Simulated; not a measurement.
Po XV, 70 electrons, occupied as [Xe] 4f14 5d2.

Calculated with a radial shooting solver on a logarithmic mesh with Libxc functionals: scalar-relativistic Kohn-Sham, SCAN, spin-polarised, spherical densities, finite nucleus; open shells are filled with parallel spins first (spin-orbit coupling, left out, can overturn this in heavy ions); meta-GGA in the generalised Kohn-Sham scheme; Fermi nuclear charge, rms radius 5.5628 fm.

Energy parts (eV):
| part | energy |
|---|---|
| total | -602121.85 |
| kinetic | 685169.19 |
| electron-nucleus | -1487634.29 |
| Hartree | 211072.28 |
| exchange-correlation | -10729.03 |

Orbitals (lengths in bohr, moments of r in powers of bohr):
| orbital | occ. | eigenvalue (eV) | <r^2> | <r^4> |
|---|---|---|---|---|
| 1s up | 1 | -93593.24 | 0.0003356 | 3.138e-07 |
| 1s down | 1 | -93593.22 | 0.0003356 | 3.138e-07 |
| 2s up | 1 | -17148.39 | 0.005070 | 0.00004475 |
| 2s down | 1 | -17148.12 | 0.005070 | 0.00004475 |
| 2p up | 3 | -14668.20 | 0.004358 | 0.00003778 |
| 2p down | 3 | -14667.93 | 0.004358 | 0.00003778 |
| 3s up | 1 | -4379.158 | 0.03251 | 0.001593 |
| 3s down | 1 | -4379.040 | 0.03251 | 0.001593 |
| 3p up | 3 | -3669.325 | 0.03391 | 0.001801 |
| 3p down | 3 | -3669.173 | 0.03390 | 0.001801 |
| 3d up | 5 | -2965.453 | 0.02815 | 0.001387 |
| 3d down | 5 | -2965.184 | 0.02815 | 0.001387 |
| 4s up | 1 | -1228.586 | 0.1538 | 0.03393 |
| 4s down | 1 | -1228.110 | 0.1538 | 0.03391 |
| 4p up | 3 | -994.5618 | 0.1763 | 0.04557 |
| 4p down | 3 | -994.1026 | 0.1761 | 0.04547 |
| 4d up | 5 | -729.3383 | 0.1958 | 0.05973 |
| 4d down | 5 | -728.7658 | 0.1956 | 0.05946 |
| 4f up | 7 | -439.1080 | 0.2116 | 0.08271 |
| 4f down | 7 | -438.4229 | 0.2106 | 0.08160 |
| 5s up | 1 | -426.9121 | 0.6793 | 0.6384 |
| 5s down | 1 | -423.9860 | 0.6766 | 0.6338 |
| 5p up | 3 | -355.0132 | 0.8255 | 0.9486 |
| 5p down | 3 | -351.7491 | 0.8212 | 0.9396 |
| 5d up | 2 | -268.6982 | 1.074 | 1.639 |

The highest occupied level is 5d up at -268.70 eV. The spin density at the nucleus is -15.82 e/bohr^3 (1s -0.95, 2s -1.34, 3s -0.13, 4s 7.72, 5s -21.11). The electron density at the nucleus is 3.486e+06 e/bohr^3 (large components only). Spin moment in Bohr magnetons: 2. The density falls to 0.001 e/bohr^3 at r = 2.05 bohr. For comparison, the ionisation energy in NIST's Atomic Spectra Database is 281 eV (theoretical). In exact Kohn-Sham theory the highest level is minus the ionisation energy; the functional's error, spin-orbit coupling or QED terms that a run lacks, the filling of open shells and the uncertainty of a tabulated value can all part the two. Summed over all electrons, <r^2> = 15.31 bohr^2, which gives a Langevin (diamagnetic) susceptibility term of -12.1 x 10^-6 cm^3/mol.

Empty levels of this run are not shown, since the potential may be unsettled where no density lies.

Cost: the run behind this took 0.33 s of wall time on one thread (processor not recorded).
